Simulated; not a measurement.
Species: C4H6B, net charge 0, doublet state. It need not be the lowest isomer of its formula. 
Coordinates optimised at B3LYP-D3(BJ)/def2-TZVP:
```
B
C 1 1.4961
C 2 1.2719 1 165.31
C 1 1.5711 2 120.69 3 3.06
H 4 1.0890 1 114.50 2 -24.01
H 4 1.0921 5 109.79 1 126.69
H 4 1.0980 5 107.04 6 115.21
C 1 1.5772 2 118.43 3 -177.23
H 8 1.0888 1 115.29 2 -18.64
H 8 1.0927 9 109.62 1 125.87
H 8 1.0976 9 107.49 10 115.33
```
Charge 0, spin multiplicity 2.

Atomisation energy built up term by term with the program (kcal/mol; UHF references for open shells; valence terms freeze the core; atomic spin-orbit terms are left out). Basis-set limits of correlation are two-point, X^-3; Hartree-Fock from the larger set.

The T1 diagnostic of CCSD in the largest basis is 0.064, which is high, so the coupled-cluster rows are less sure than usual.

```tsv
term	basis	kcal/mol
Hartree-Fock	cc-pVQZ	808.04
CCSD correlation	CBS(cc-pVTZ,cc-pVQZ)	231.29
(T)	CBS(cc-pVTZ,cc-pVQZ)	17.47
core correlation	cc-pwCVTZ	5.24
scalar relativity (X2C)	cc-pVTZ-DK against cc-pVTZ	-0.65
sum: De		1061.4
```

(T) makes 1.7 % of the CCSD(T) atomisation energy; under 5 % is typical of single-reference molecules.
